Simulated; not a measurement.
# Ligand exchange: C3H8BCl + NaOH → C3H9BO + NaCl

Species: C3H8BCl `CC(C)BCl`, singlet; NaOH `[OH][Na]`, singlet; C3H9BO `CC(C)BO`, singlet; NaCl, singlet. The partners trade Cl for OH: B–Cl and Na–OH bonds give way to B–OH and Na–Cl.

Shapes, held fixed at every level: PBE0-D4/def2-TZVP. Flexible molecules stand in one conformer, not always the lowest. Programs: an electronic-structure code. The zero-point and thermal change to 298 K, harmonic and unscaled (PBE0-D4/def2-TZVP), is +7.5 kJ/mol.

```csv
level,kind,ΔH(298 K) (kJ/mol),less CCSD(T)/def2-TZVPP,core time (sum over the molecules)
BHLYP-D4/def2-TZVPP,global hybrid,-196.7,-12.7,33 s
PBE0-D4/def2-TZVPP,global hybrid,-187.3,-3.3,32 s
r2SCAN0-D4/def2-TZVPP,global hybrid,-192.0,-8.0,55 s
B2PLYP/def2-TZVPP,double hybrid,-185.4,-1.4,63 s
CCSD/def2-SVP,coupled cluster or CI,-198.6,-14.6,–
CCSD/def2-TZVPP,coupled cluster or CI,-187.9,-3.9,–
CCSD(T)/def2-TZVPP,coupled cluster or CI,-184.0,0.0,36 min
```

The highest level, CCSD(T)/def2-TZVPP, gives ΔH(298 K) = -184.0 kJ/mol; the levels span -198.6 to -184.0. The column of differences is taken from that level and isn't an error. No measured value is set beside it here. Correlated rows may include outer-core shells of Na, which these sets cover unevenly. Core time is wall time times threads, on shared x86 and Arm servers, and rough.

Cost: 28 timed runs behind this (inputs of 2 to 14 atoms) needed 0.15 s to 4.3 min of wall time each (median 3.3 s), on 2 to 4 threads of AMD EPYC 7R13 or Arm Neoverse V1 (where recorded). Of these: PBE0-D4/def2-TZVPP single point (4 runs), 0.4 to 3.2 s each; CCSD(T)/def2-TZVPP single point (4 runs), 0.55 s to 4.3 min each. Each time covers all that its run computed. Some hosts were shared, and the program was a development build.
